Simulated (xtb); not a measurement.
xtb input (GFN2-xTB):

```bash
xtb mol.xyz --gfn 2 --sp --chrg 0 --uhf 2
```
mol.xyz:
```
2

Al    -0.00000000    -0.00000000    -1.22411171
Cl     0.00000000     0.00000000     0.93608542
```

Output:

```
-----------------------------------------------------------
     |                   =====================                   |
     |                           x T B                           |
     |                   =====================                   |
     |                         S. Grimme                         |
     |          Mulliken Center for Theoretical Chemistry        |
     |                    University of Bonn                     |
      -----------------------------------------------------------

   xtb is free software: you can redistribute it and/or modify it under
   the terms of the GNU Lesser General Public License as published by
   the Free Software Foundation, either version 3 of the License, or
   (at your option) any later version.

   xtb is distributed in the hope that it will be useful,
   but WITHOUT ANY WARRANTY; without even the implied warranty of
   MERCHANTABILITY or FITNESS FOR A PARTICULAR PURPOSE.  See the
   GNU Lesser General Public License for more details.

   Cite this work as:
   * C. Bannwarth, E. Caldeweyher, S. Ehlert, A. Hansen, P. Pracht,
     J. Seibert, S. Spicher, S. Grimme, WIREs Comput. Mol. Sci., 2020, 11,
     e01493. DOI: 10.1002/wcms.1493

   for GFN2-xTB:
   * C. Bannwarth, S. Ehlert and S. Grimme., J. Chem. Theory Comput., 2019,
     15, 1652-1671. DOI: 10.1021/acs.jctc.8b01176
   for GFN1-xTB:
   * S. Grimme, C. Bannwarth, P. Shushkov, J. Chem. Theory Comput., 2017,
     13, 1989-2009. DOI: 10.1021/acs.jctc.7b00118
   for GFN0-xTB:
   * P. Pracht, E. Caldeweyher, S. Ehlert, S. Grimme, ChemRxiv, 2019, preprint.
     DOI: 10.26434/chemrxiv.8326202.v1
   for GFN-FF:
   * S. Spicher and S. Grimme, Angew. Chem. Int. Ed., 2020, 59, 15665-15673.
     DOI: 10.1002/anie.202004239

   for ALPB and GBSA implicit solvation:
   * S. Ehlert, M. Stahn, S. Spicher, S. Grimme, J. Chem. Theory Comput.,
     2021, 17, 4250-4261. DOI: 10.1021/acs.jctc.1c00471

   for ddCOSMO and CPCM-X implicit solvation:
   * M. Stahn, S. Ehlert, S. Grimme, J. Phys. Chem. A,
     2023, XX, XXXX-XXXX. DOI: 10.1021/acs.jpca.3c04382

   for DFT-D4:
   * E. Caldeweyher, C. Bannwarth and S. Grimme, J. Chem. Phys., 2017,
     147, 034112. DOI: 10.1063/1.4993215
   * E. Caldeweyher, S. Ehlert, A. Hansen, H. Neugebauer, S. Spicher,
     C. Bannwarth and S. Grimme, J. Chem. Phys., 2019, 150, 154122.
     DOI: 10.1063/1.5090222
   * E. Caldeweyher, J.-M. Mewes, S. Ehlert and S. Grimme, Phys. Chem. Chem. Phys.
     2020, 22, 8499-8512. DOI: 10.1039/D0CP00502A

   for sTDA-xTB:
   * S. Grimme and C. Bannwarth, J. Chem. Phys., 2016, 145, 054103.
     DOI: 10.1063/1.4959605

   in the mass-spec context:
   * V. Asgeirsson, C. Bauer and S. Grimme, Chem. Sci., 2017, 8, 4879.
[...]
        10                         -0.1368273              -3.7233
        11                         -0.0657213              -1.7884
       ...                                ...                  ...
        18                          0.6036143              16.4252
      -------------------------------------------------------------
                  HL-Gap            0.0000000 Eh            0.0000 eV
             Fermi-level           -0.3189271 Eh           -8.6784 eV

 transition dipole moment (au) for excitation:           5           6
     X       Y       Z
  -1.2313   0.0001   0.0000  total (au/Debye):    1.231   3.130
 dE (eV)             :    4.088
 oscillator strength :  0.21472E+00

 SCC (total)                   0 d,  0 h,  0 min,  0.003 sec
 SCC setup                      ...        0 min,  0.000 sec (  3.633%)
 Dispersion                     ...        0 min,  0.000 sec (  1.438%)
 classical contributions        ...        0 min,  0.000 sec (  0.702%)
 integral evaluation            ...        0 min,  0.000 sec ( 12.394%)
 iterations                     ...        0 min,  0.002 sec ( 53.756%)
 molecular gradient             ...        0 min,  0.000 sec ( 11.080%)
 printout                       ...        0 min,  0.001 sec ( 16.647%)

         :::::::::::::::::::::::::::::::::::::::::::::::::::::
         ::                     SUMMARY                     ::
         :::::::::::::::::::::::::::::::::::::::::::::::::::::
         :: total energy              -5.502195220124 Eh    ::
         :: gradient norm              0.028275942113 Eh/a0 ::
         :: HOMO-LUMO gap              0.000000000014 eV    ::
         ::.................................................::
         :: SCC energy                -5.506859384587 Eh    ::
         :: -> isotropic ES            0.019526951142 Eh    ::
         :: -> anisotropic ES         -0.000176437125 Eh    ::
         :: -> anisotropic XC         -0.002236595201 Eh    ::
         :: -> dispersion             -0.000912877104 Eh    ::
         :: repulsion energy           0.004664164464 Eh    ::
         :: add. restraining           0.000000000000 Eh    ::
         :: total charge               0.000000000000 e     ::
         :::::::::::::::::::::::::::::::::::::::::::::::::::::

           -------------------------------------------------
          |                Property Printout                |
           -------------------------------------------------

    * Orbital Energies and Occupations

         #    Occupation            Energy/Eh            Energy/eV
      -------------------------------------------------------------
         1        2.0000           -1.0560527             -28.7367
         2        2.0000           -0.4797203             -13.0539
         3        2.0000           -0.4453947             -12.1198
         4        2.0000           -0.4453947             -12.1198
         5        1.0000           -0.3769166             -10.2564
         6        0.5000           -0.2266984              -6.1688 (HOMO)
         7        0.5000           -0.2266984              -6.1688 (LUMO)
         8                         -0.1821641              -4.9569
         9                         -0.1368273              -3.7233
        10                         -0.1368273              -3.7233
Note: The following floating-point exceptions are signalling: IEEE_UNDERFLOW_FLAG IEEE_DENORMAL
normal termination of xtb
        11                         -0.0657213              -1.7884
        12                         -0.0657213              -1.7884
        13                          0.0169044               0.4600
        14                          0.0195325               0.5315
        15                          0.0195325               0.5315
        16                          0.0361776               0.9844
        17                          0.0361776               0.9844
        18                          0.6036143              16.4252
      -------------------------------------------------------------
                  HL-Gap            0.0000000 Eh            0.0000 eV
             Fermi-level           -0.3189271 Eh           -8.6784 eV

     #   Z          covCN         q      C6AA      α(0)
     1  13 Al       0.765     0.167   381.021    50.896
     2  17 Cl       0.765    -0.167   104.214    15.616

 Mol. C6AA /au·bohr⁶  :        834.847729
 Mol. C8AA /au·bohr⁸  :      62973.801477
 Mol. α(0) /au        :         66.512147

Wiberg/Mayer (AO) data.
largest (>0.10) Wiberg bond orders for each atom

 ---------------------------------------------------------------------------
     #   Z sym  total        # sym  WBO       # sym  WBO       # sym  WBO
 ---------------------------------------------------------------------------
     1  13 Al   1.304 --     2 Cl   1.304
     2  17 Cl   1.304 --     1 Al   1.304
 ---------------------------------------------------------------------------

Topologies differ in total number of bonds
Writing topology from bond orders to xtbtopo.mol

molecular dipole:
                 x           y           z       tot (Debye)
 q only:        0.000       0.000      -0.683
   full:        0.000      -0.000      -0.412       1.048
molecular quadrupole (traceless):
                xx          xy          yy          xz          yz          zz
 q only:       -0.186       0.000      -0.186       0.000       0.000       0.372
  q+dip:       -0.765       0.000      -0.765      -0.000       0.000       1.530
   full:       -0.598       0.000      -0.598      -0.000       0.000       1.197

           -------------------------------------------------
          | TOTAL ENERGY               -5.502195220124 Eh   |
          | GRADIENT NORM               0.028275942113 Eh/α |
          | HOMO-LUMO GAP               0.000000000014 eV   |
           -------------------------------------------------

------------------------------------------------------------------------
------------------------------------------------------------------------
 total:
 SCF:
```
